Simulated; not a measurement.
Reactions of C3H5ClO (`ClCC1CO1`).

Calculated with an electronic-structure code (gas phase, PBE0-D4/def2-TZVP geometries, no zero-point term in ΔE). CCSD(T)/CBS is the MP2 limit (def2-TZVPP, def2-QZVPP) plus CCSD(T) − MP2 in def2-TZVPP, frozen cores. This one scheme is used for every species, atoms too. Functionals use def2-TZVPP. No spin–orbit coupling; open shells (•) take unrestricted orbitals. Spin–orbit coupling would lower the free atoms: a little for C, Cl, O. Elements past krypton have def2 core potentials. For Br, I, Sn outer-core shells are correlated without core-valence functions, so the limit isn't a true one: a few kJ/mol of doubt a bond, and 10 to 20 or more in all where bonds break to atoms. Scalar relativity is left out up to krypton. Each species was taken in one conformer, which may not be the lowest.

| reaction | B2PLYP (kJ/mol) | PBE-D4 (kJ/mol) | ωB97X-V (kJ/mol) | CCSD(T)/CBS(def2) (kJ/mol) |
| --- | --- | --- | --- | --- |
| `ClCC1CO1` → `ClC1CO1` + `[CH2]` (triplet) | 431 | 442 | 451 | 443 |
| `ClCC1CO1` → `CO/C=C/Cl` | -6 | 1 | 10 | 2 |
| `ClCC1CO1` → `ClC1CCO1` | -17 | -20 | -21 | -19 |
| `ClCC1CO1` + H₂O → `OCC1CO1` + HCl | 19 | 20 | 16 | 24 |
| `ClCC1CO1` → 3 C• + Cl• + 5 H• + O• | 3836 | 4014 | 3895 | 3878 |
| `ClCC1CO1` + HI → `IC1CO1` + `CCl` | 20 | 15 | 27 | 21 |
| `ClCC1CO1` + `[SiH3][SnH3]` → `[SiH3][SnH2][CH2]Cl` + `C1CO1` | 7 | 6 | 10 | 1 |
| `ClCC1CO1` + `SS` → `SSC1CO1` + `CCl` | 1 | -5 | 4 | 4 |
| `ClCC1CO1` + `[SiH3]Br` → `ClC[SiH2]Br` + `C1CO1` | -11 | -14 | -11 | -13 |
| `ClCC1CO1` + NH₃ → `NCC1CO1` + HCl | 15 | 14 | 12 | 15 |

Largest T1 diagnostic: 0.013, for `[SiH3][SnH3]`.

Wall times of runs on species here (2 to 12 atoms): PBE-D4/def2-TZVPP single point (20 runs), 0.25 to 3.6 s each; wB97X-V/def2-TZVPP single point (20 runs), 0.5 to 13 s each; PBE0-D4/def2-TZVP vibrational analysis (15 runs), 0.8 s to 2.1 min each; CCSD(T)/def2-TZVPP single point (20 runs), 0.25 s to 3.8 min each. They ran on 2 to 4 threads of various AMD EPYC, Arm Neoverse and Intel Xeon processors (where recorded). Some hosts were shared, and the program was a development build.
